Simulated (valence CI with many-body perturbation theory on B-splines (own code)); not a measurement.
## Which ion has this spectrum?

A relativistic CI+MBPT calculation for an atom or ion with 31 electrons gives these levels (Ry):

| J | Parity | E | g |
| --- | --- | --- | --- |
| 1/2 | odd | 0.000 | 0.65 |
| 1/2 | even | 10.386 | 2.09 |
| 3/2 | odd | 20.614 | 1.33 |
| 3/2 | even | 29.620 | 1.63 |
| 5/2 | even | 30.472 | 1.34 |
| 3/2 | even | 31.611 | 1.00 |
| 1/2 | even | 31.790 | 1.28 |
| 3/2 | even | 36.828 | 0.80 |
| 5/2 | even | 40.916 | 1.20 |
| 3/2 | odd | 41.936 | 1.32 |
| 3/2 | odd | 45.029 | 0.51 |
| 5/2 | odd | 45.825 | 1.02 |
| 1/2 | odd | 47.087 | 0.41 |
| 3/2 | odd | 47.301 | 1.26 |

The energies are calculated, and their last digits are not significant.

Which is it?
A. Pa60+
B. Th59+
C. U61+
D. Fr56+

B. Th59+, ground level (4s^2 4p1/2) J=1/2.

Timing: the calculation behind this took 1.9 min of wall time on one thread of AMD EPYC 7R43 (Zen 3). The host was shared with other jobs.
